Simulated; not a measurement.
`C[SiH]1C=C1` → `C#CC[SiH3]`  (isomerisation)

Computed with an electronic-structure code on PBE0-D4/def2-TZVP structures; ΔE is electronic, products minus reactants. CCSD(T)/CBS adds triple-zeta CCSD(T) − MP2 to the extrapolated MP2 energy (def2 sets, frozen cores). Functionals use def2-TZVPP. HSE06 is defined as in plane-wave codes.

Is it downhill or uphill in electronic energy at CCSD(T)/CBS, and by how much? (Best estimate.)

Computed: Uphill: ΔE = +28.9 kJ/mol.

What do these levels give: PBE-D4, PBE, HSE06, SCS-MP2/def2-TZVPP, CCSD(T)/def2-TZVPP, SCS-MP2/def2-QZVPP? (Best estimate.)

Computed: PBE-D4 44.1, PBE 43.7, HSE06 47.0, SCS-MP2/def2-TZVPP 17.7, CCSD(T)/def2-TZVPP 26.2, SCS-MP2/def2-QZVPP 19.5 kJ/mol.

Largest T1 diagnostic among the species: 0.012.

Leaving LDA and LC-ωPBE aside and taking each functional with its dispersion term where it has one, the values, not all of them listed here, spread over 30.4 kJ/mol, from BLYP-D4 to B97M-V. LDA lies +9.9 kJ/mol from PBE without D4. At CCSD(T), def2-SVP lies −15.4 kJ/mol from the extrapolated value and def2-TZVPP −2.7 kJ/mol. From BLYP to BHLYP (50 % exact exchange), in def2-TZVPP and without D4, ΔE moves by +6.0 kJ/mol.

Wall times of runs on species here (10 atoms): BLYP-D4/def2-TZVPP single point (2 runs), 1.7 to 2.6 s each; PBE0-D4/def2-TZVP vibrational analysis (2 runs), 1.9 to 2.7 min each. They ran on 2 threads of AMD EPYC 9R14 or Arm Neoverse V1. The hosts were shared, and the program was a development build.
